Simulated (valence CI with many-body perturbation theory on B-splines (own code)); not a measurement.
**Energy levels of Md⁶¹⁺**

Computed by configuration interaction combined with many-body perturbation theory (CI+MBPT): four valence electrons over a frozen Dirac-Fock core [Kr], radial functions for each j: 9 s, 9 p, 10 d, 8 f, 5 g, 3 h, 1 i, with the one-electron correlation potential Σ1 (screened to all orders), the two-electron term Σ2, the three-electron term Σ3, Breit, model QED; selected single and double excitations, second order for the rest (own B-spline code, finite nucleus).

No measured spectrum was set against this ion. As an estimate, large intervals hold to a few tenths of a per cent, small ones and those within an open d or f shell to about a per cent. The list stops below the first excitations out of the core. Only levels of the ground parity were solved; by the run's estimate the other parity begins above the list, which can be wrong where configurations are misplaced.

Levels 1 to 18 of 18, with energies above the lowest level, (4d3/2^4) J=0. "Leading %" is the weight of the configuration and term that name the level; weights of strongly mixed levels are sums over their largest components and can fall short. In the jj column 3d3/2^4 stands for four electrons in 3d with j = 3/2. Lifetimes count E1, E2, E3, M1 and M2 decay at the calculated energies, and are blank where another channel may lead or the interval is too uncertain; long ones can be off by a factor of two.

```csv
No.,Configuration,Term,J,E (eV),Leading %,Leading jj,Lifetime,g
1,4d4,3P,0,0.00,62,4d3/2^4 (100 %),,
2,4d4,5D,1,88.42,52,4d3/2^3 4d5/2 (100 %),121 ns,1.492
3,4d4,3F,4,96.06,27,4d3/2^3 4d5/2 (100 %),,1.048
4,4d4,5D,2,98.34,22,4d3/2^3 4d5/2 (99 %),51.9 μs,1.167
5,4d4,3F,3,100.04,32,4d3/2^3 4d5/2 (99 %),,1.087
6,4d4,5D,2,181.77,61,4d3/2^2 4d5/2^2 (99 %),74.5 ns,1.349
7,4d4,5D,0,182.22,68,4d3/2^2 4d5/2^2 (99 %),57.8 ns,
8,4d4,3H,4,184.39,41,4d3/2^2 4d5/2^2 (100 %),120 ns,1.129
9,4d4,5D,3,185.29,47,4d3/2^2 4d5/2^2 (99 %),121 ns,1.195
10,4d4,3H,5,187.67,65,4d3/2^2 4d5/2^2 (100 %),255 ns,1.082
11,4d4,1I,6,189.83,57,4d3/2^2 4d5/2^2 (100 %),,1.062
12,4d4,3D,1,190.90,47,4d3/2^2 4d5/2^2 (99 %),139 ns,1.019
13,4d4,3F,3,192.17,45,4d3/2^2 4d5/2^2 (99 %),200 ns,1.036
14,4d4,3G,4,193.25,50,4d3/2^2 4d5/2^2 (100 %),642 ns,1.031
15,4d4,3F,2,194.14,35,4d3/2^2 4d5/2^2 (99 %),410 ns,1.062
16,4d4,3F,2,201.69,55,4d3/2^2 4d5/2^2 (99 %),129 ns,0.953
17,4d4,3F,4,204.70,64,4d3/2^2 4d5/2^2 (99 %),471 ns,1.166
18,4d4,1D,2,212.87,54,4d3/2^2 4d5/2^2 (99 %),2.71 μs,1.075
```

The ionisation energy to 4d3 2D_3/2 of the next ion comes out as 4111 eV (NIST: 4109 ± 12 eV (theoretical)). All 18 levels together are meant to be complete up to 213.84 eV.

The run behind this took 1.9 min of wall time on one thread of Intel Xeon Platinum 8488C (Sapphire Rapids). The host was shared with other jobs.
